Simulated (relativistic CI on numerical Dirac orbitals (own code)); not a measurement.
## Sensitivity of the levels of Hs⁸⁸⁺ to α and to the nuclear radius

Computed by Dirac-Coulomb-Breit CI, separate exchange-only KLI orbitals for each configuration, derivatives by finite differences, unscaled Slater integrals, QED left out (own radial code, finite nucleus).

Configurations in the expansion (outside the closed core [Ne]): 3s2 3p6 3d2, 3s2 3p5 3d3, 3s2 3p4 3d4, 3s 3p6 3d3, 3s 3p5 3d4, 3s2 3p6 3d 4s, 3s2 3p6 3d 4p, 3s2 3p6 4s2. Levels of other configurations are missing.

With x = (α/α₀)² − 1 an excitation energy changes as ω = ω₀ + qx; K = 2q/ω₀ is the relative enhancement. Terms are leading LS components, so labels can repeat. The field-shift factor is F = δν/δ⟨r²⟩ for the transition from the lowest level.

Lowest level 3s2 3p6 3d2 3F_2.

```tsv
Level	ω₀ (cm⁻¹)	q (cm⁻¹)	K	F (GHz/fm²)
3s2 3p6 3d2 3P_0	335006	54280	0.324	16.6
3s2 3p6 3d2 3F_3	3478384	3.692e+06	2.12	735
3s2 3p6 3d2 3P_2	3614349	3.7e+06	2.05	731
3s2 3p6 3d2 1G_4	3652850	3.674e+06	2.01	740
3s2 3p6 3d2 3P_1	3698146	3.733e+06	2.02	735
3s2 3p5 3d3 3D°_2	3760103	470200	0.25	529
3s2 3p5 3d3 3P°_1	3863395	499900	0.259	534
3s2 3p5 3d3 3F°_3	3882599	454400	0.234	536
3s2 3p5 3d3 3P°_0	3889779	499800	0.257	524
3s2 3p6 3d2 3F_4	7057198	7.387e+06	2.09	1470
3s2 3p5 3d3 5F°_3	7101739	4.136e+06	1.16	1270
3s2 3p5 3d3 5G°_4	7169505	4.117e+06	1.15	1290
3s2 3p6 3d2 1D_2	7183456	7.416e+06	2.06	1470
```

At this charge energies of transitions that change n are usually good to better than 1 %, and those within a shell (Δn = 0) to a few per cent.
